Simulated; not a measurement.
One geometry of Ni(dadMe)(CCH)2 (C₈H₁₀N₂Ni), several levels of theory.

```yaml
crystal:
  periodic: [false, false, false]
  atoms:
    - {symbol: Ni, position_ang: [-0.426841, -0.428135, -0.002708]}
    - {symbol: N, position_ang: [1.510285, -0.295376, 0.001406]}
    - {symbol: C, position_ang: [2.433337, -1.398351, 0.000105]}
    - {symbol: C, position_ang: [1.939024, 0.915190, 0.011001]}
    - {symbol: C, position_ang: [0.908434, 1.942254, 0.012066]}
    - {symbol: N, position_ang: [-0.300667, 1.509331, 0.010662]}
    - {symbol: C, position_ang: [-1.406867, 2.428488, 0.012559]}
    - {symbol: H, position_ang: [2.226696, -2.032098, 0.874086]}
    - {symbol: H, position_ang: [3.482234, -1.061800, 0.001319]}
    - {symbol: H, position_ang: [2.226826, -2.030605, -0.874825]}
    - {symbol: H, position_ang: [3.008523, 1.166373, 0.014234]}
    - {symbol: H, position_ang: [1.155953, 3.012593, 0.017963]}
    - {symbol: H, position_ang: [-1.074076, 3.478555, 0.018639]}
    - {symbol: H, position_ang: [-2.036623, 2.224342, -0.864841]}
    - {symbol: H, position_ang: [-2.041639, 2.215139, 0.884046]}
    - {symbol: C, position_ang: [-2.244754, -0.484023, 0.002495]}
    - {symbol: C, position_ang: [-3.467971, -0.452595, 0.009717]}
    - {symbol: H, position_ang: [-4.542919, -0.450480, 0.015883]}
    - {symbol: C, position_ang: [-0.476500, -2.246065, -0.026674]}
    - {symbol: C, position_ang: [-0.439087, -3.468956, -0.048933]}
    - {symbol: H, position_ang: [-0.433377, -4.543759, -0.068190]}
basis:
  gaussian: {orbitals: def2-SVP, initial_orbitals: start.molden}
correlation: {method: mp2}
scf: {omitted_lower_state_checks: [starts]}
output: {orbitals: {seedname: orbitals}}
```

The file start.molden holds the orbitals of an earlier run on this structure, at another level or in another basis.

```sh
$ dft run in.yaml --threads 4 --pin off --events-out ev --progress --plain --max-ram 9574MiB
```

Output, abridged:

```
Functional definition: HF
2301 factors; integrals over basis functions are off by at most 1.6e-3 eV
mean field evaluation 1: about -52343.9119 eV, gradient 3.4e1 eV
mean field evaluation 2: about -52347.5395 eV, gradient 3.4e0 eV
mean field evaluation 4: about -52348.2305 eV, gradient 1.5e0 eV
mean field evaluation 8: about -52348.2367 eV, gradient 1.9e-4 eV
mean field -52348.23673602 eV, -1923.7622171394 hartree, gradient 2.9e-6 eV, S^2 0.000000; 0 other end points of the search recorded, 0 dependent functions left out; unrestricted orbitals would lower it
mean field evaluation 16: about -52348.6030 eV, gradient 3.7e-1 eV
15 core orbitals not correlated: weight in the atoms' cores, before any rotation towards them, 1.000 or more for the frozen orbitals, at most 0.000 for the correlated occupied ones
reference -52348.23673602 eV, -1923.7622171394 hartree; 35, 35 occupied and 171, 171 virtual orbitals, 2301 factors
second order -49.52226294 eV of doubles, -0.00000000 eV of singles
Total energy: -52397.75899896 eV, -1925.5821267350 hartree
Checks for a lower state left out: starts
```

Run time 3.4 s (4 threads of AMD EPYC 9R45 on a shared host).

First input, but with `gaussian: {orbitals: def2-TZVP, initial_orbitals: start.molden}`, `hamiltonian: {xc: pbe, dispersion: d4}` and without the key `correlation` (abridged; 3.2 s):

```
Functional definition: PBE
mean field -52463.08450456 eV, -1927.9827947869 hartree, gradient 2.2e-5 eV, S^2 0.000000
Total energy: -52463.76512988 eV, -1928.0078073059 hartree
Checks for a lower state left out: starts
```

First input, but with `gaussian: {orbitals: def2-TZVP, initial_orbitals: start.molden}`, `hamiltonian: {xc: {name: B97M-V}}` and without the key `correlation` (abridged; 12 s):

```
Functional definition: B97M-V
mean field -52474.72286221 eV, -1928.4104965416 hartree, gradient 2.5e-5 eV, S^2 0.000000
Total energy: -52474.72294860 eV, -1928.4104997162 hartree
Checks for a lower state left out: starts
```

The first input with `gaussian: {orbitals: 6-31G, initial_orbitals: start.molden}`, `hamiltonian: {xc: hf}` and without the key `correlation` (abridged; 1.2 s):

```
Functional definition: HF
mean field -52351.73478263 eV, -1923.8907679814 hartree, gradient 2.3e-5 eV, S^2 0.000000
Total energy: -52351.73478263 eV, -1923.8907679814 hartree
Checks for a lower state left out: starts
```

First input, but with `hamiltonian: {xc: pbe0, dispersion: d4}` and without the key `correlation` (abridged; 2.9 s):

```
Functional definition: PBE0
mean field -52444.39140160 eV, -1927.2958359237 hartree, gradient 1.8e-5 eV, S^2 0.000000
Total energy: -52444.97708358 eV, -1927.3173593393 hartree
Checks for a lower state left out: starts
```

The first input with `gaussian: {orbitals: def2-TZVP, initial_orbitals: start.molden}`, `hamiltonian: {xc: r2scan, dispersion: d4}`, `output: {forces: true, orbitals: {seedname: orbitals}}` and without the key `correlation` (abridged; 6.5 s):

```
Functional definition: r2SCAN
mean field -52476.84905221 eV, -1928.4886325829 hartree, gradient 1.7e-5 eV, S^2 0.000000
Total energy: -52477.03635073 eV, -1928.4955156764 hartree
Atom 0 force     0.018796     0.019654     0.000539 eV/Å
Atom 1 force    -0.524283    -0.192499     0.002746 eV/Å
Atom 2 force     0.229880    -0.405549     0.001780 eV/Å
Atom 3 force     0.121555     0.747159    -0.019888 eV/Å
Atom 4 force     0.747168     0.124167     0.025039 eV/Å
Atom 5 force    -0.191092    -0.525189    -0.007698 eV/Å
Atom 6 force    -0.406633     0.229133    -0.002877 eV/Å
Atom 7 force     0.073650     0.160073    -0.188547 eV/Å
Atom 8 force    -0.247564    -0.050617    -0.000942 eV/Å
Atom 9 force     0.073289     0.161286     0.188075 eV/Å
Atom 10 force    -0.283898    -0.069371     0.005050 eV/Å
Atom 11 force    -0.068416    -0.283982    -0.006590 eV/Å
Atom 12 force    -0.049224    -0.247407    -0.000801 eV/Å
Atom 13 force     0.159429     0.073226     0.189532 eV/Å
Atom 14 force     0.161086     0.074189    -0.186818 eV/Å
Atom 15 force    -0.401920     0.013569     0.003286 eV/Å
Atom 16 force     0.215776    -0.047168    -0.002122 eV/Å
Atom 17 force     0.404857     0.000775    -0.002822 eV/Å
Atom 18 force     0.019277    -0.403655    -0.011034 eV/Å
Atom 19 force    -0.051917     0.216676     0.005686 eV/Å
Atom 20 force     0.000185     0.405530     0.008406 eV/Å
Dipole moment:     1.064993     1.068919     0.009427 e Å
Checks for a lower state left out: starts
```

First input, but with `hamiltonian: {xc: pbe, dispersion: d4}` and without the key `correlation` (abridged; 1.6 s):

```
Functional definition: PBE
mean field -52444.60693942 eV, -1927.3037567923 hartree, gradient 1.8e-5 eV, S^2 0.000000
Total energy: -52445.28756233 eV, -1927.3287692228 hartree
Checks for a lower state left out: starts
```

Geometry: PBE0-D4/def2-SVP.

The 6-31G sets use Cartesian d functions. Correlated methods freeze 15 core orbitals; core or outer-core shells of Ni are correlated, in sets that lack core-valence functions. At MP2/def2-SVP the restricted singlet (for correlated methods, its reference) is unstable: a solution with broken spin symmetry lies lower. The restricted singlet is unstable towards broken spin symmetry in Hartree–Fock (as tested in another run); at PBE-D4/def2-TZVP, B97M-V/def2-TZVP, HF/6-31G, PBE0-D4/def2-SVP and others this wasn't settled.
